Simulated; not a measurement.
The californium ion Cf2+, 96 electrons, occupied as [Rn] 5f10.

Method: scalar-relativistic Kohn-Sham, PBE, spin-unpolarised, spherical densities, finite nucleus; Fermi nuclear charge, rms radius 5.84 fm (estimated from 0.836 A^(1/3) + 0.57 fm); computed with a radial shooting solver on a logarithmic mesh with Libxc functionals.

Energy parts (eV):
total: -895588.16
kinetic: 1082560.19
electron-nucleus: -2292819.37
Hartree: 329080.77
exchange-correlation: -14409.75

Orbitals (lengths in bohr, moments of r in powers of bohr):
orbital  occ.  eigenvalue (eV)      <r^2>       <r^4>
1s          2        -135500.4  0.0002180   1.389e-07
2s          2        -25981.80   0.003227  0.00001840
2p          6        -21082.09   0.002991  0.00001794
3s          2        -6701.247    0.02069   0.0006471
3p          6        -5360.614    0.02278   0.0008122
3d         10        -4306.652    0.01908   0.0006330
4s          2        -1778.628    0.09418     0.01265
4p          6        -1341.718     0.1119     0.01816
4d         10        -940.4149     0.1211     0.02240
4f         14        -529.4175     0.1158     0.02335
5s          2        -415.5504     0.3883      0.2105
5p          6        -276.4697     0.4994      0.3547
5d         10        -140.7178     0.6791      0.6947
5f         10         -18.3446      1.729       6.815
6s          2         -70.4552      1.898       5.201
6p          6         -38.4570      3.050       14.06

The highest occupied level is 5f at -18.345 eV. Summed over all electrons, <r^2> = 54.04 bohr^2, which gives a Langevin (diamagnetic) susceptibility term of -42.8 x 10^-6 cm^3/mol. The density falls to 0.001 e/bohr^3 at r = 3.57 bohr. The electron density at the nucleus is 1.149e+07 e/bohr^3 (large components only).

The calculation behind this took 0.19 s on one thread (processor not recorded).
